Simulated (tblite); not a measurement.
Compound: C9H11OP.
Structure used (GFN2-xTB), in Å, numbered top down from 1:
```
atom  x, y, z in Å
C1    -3.3450   -1.4317    0.6580
C2    -2.6887   -0.6910   -0.2224
C3    -1.3163   -0.2172   -0.0399
C4    -0.8701    1.0618   -0.7029
C5    -0.0896    2.0807    0.0858
P6    -0.1047   -0.4486   -1.4621
C7     1.4435   -0.5444   -0.5101
C8     2.6516    0.1539   -0.8048
C9     3.5733   -0.2994    0.0820
O10    3.0385   -1.2308    0.8910
C11    1.7572   -1.3818    0.5234
H12   -2.8930   -1.7391    1.5866
H13   -4.3564   -1.7563    0.4867
H14   -3.1646   -0.3977   -1.1501
H15   -0.8950   -0.4170    0.9409
H16   -1.6191    1.5091   -1.3533
H17    0.4580    2.7476   -0.5779
H18    0.6210    1.5979    0.7528
H19   -0.7732    2.6799    0.6871
H20    2.7899    0.8927   -1.5672
H21    4.6042   -0.0482    0.2364
H22    1.1682   -2.1009    1.0582
```

All values are computed: GFN2-xTB (tblite) harmonic vibrations without scaling, gas phase. The method is semi-empirical: single wavenumbers can be off by several per cent or more. One conformer, not necessarily the lowest.

Harmonic wavenumbers (cm⁻¹): 37.7, 61.2, 88.4, 91.0, 165.0, 188.6, 220.0, 241.3, 277.0, 303.3, 413.5, 442.5, 476.8, 584.3, 598.2, 618.0, 656.8, 715.6, 761.2, 779.9, 834.0, 851.8, 872.6, 888.7, 923.4, 946.3, 980.5, 986.1, 1016.8, 1034.1, 1067.7, 1077.0, 1097.6, 1152.5, 1159.6, 1178.3, 1193.9, 1208.9, 1222.0, 1297.3, 1338.5, 1349.1, 1407.4, 1418.7, 1457.3, 1487.5, 1490.4, 1549.3, 1688.2, 2987.6, 3001.8, 3010.3, 3022.4, 3036.6, 3048.2, 3102.1, 3132.0, 3165.0, 3165.8, 3186.4.

A = 1811, B = 599.9, C = 534.2 MHz; mass 166.055 u (most abundant isotopes); point group C1, symmetry number 1.

Problem. Zero-point energy?

Solution. Half the sum of the wavenumbers: 37877 cm⁻¹ = 453.11 kJ/mol.

Problem. Entropy at 350 K, 1 bar (ideal gas, RRHO, classical rotation)?

Solution. Translation 175.95, rotation 130.42, vibration 174.77: S = 481.1 J/(mol K).

Problem. And Cp and H(350 K) − H(0)?

Solution. Cp = 214.30 J/(mol K), of which vibrations give 181.04 (their classical limit is 60 R = 498.9); H(350 K) − H(0) = 43.21 kJ/mol without the zero-point energy, 31.57 from vibrations.

Problem. What must be added to the electronic energy to get the Gibbs energy at 350 K and 1 bar?

Solution. ZPE + [H(350 K) − H(0)] − T·S = 453.11 + 43.21 − 168.40 = 327.92 kJ/mol.

Problem. Blend soft modes into free rotors: weight 1/[1 + (100 cm⁻¹/ν̃)⁴] for the oscillator and the rest for a rotor with moment μB/(μ + B), μ = h/(8π²ν), B = 10⁻⁴⁴ kg m². What vibrational entropy results?

Solution. 158.73 J/(mol K) in place of 174.77, which changes −T·S at 350 K by +5.61 kJ/mol.

Problem. Which modes carry the vibrational entropy at 350 K?

Solution. 37.7 cm⁻¹: 23.82; 61.2 cm⁻¹: 19.81; 88.4 cm⁻¹: 16.78; 91.0 cm⁻¹: 16.54; 165.0 cm⁻¹: 11.70; 188.6 cm⁻¹: 10.64 J/(mol K); the other 54 give 75.49 together.

Hindered rotation and anharmonicity are outside this model. Other conformers, if any are populated, would add a mixing term that is left out. The structure is chiral; the term R ln 2 for an equal mix with its mirror image is left out.
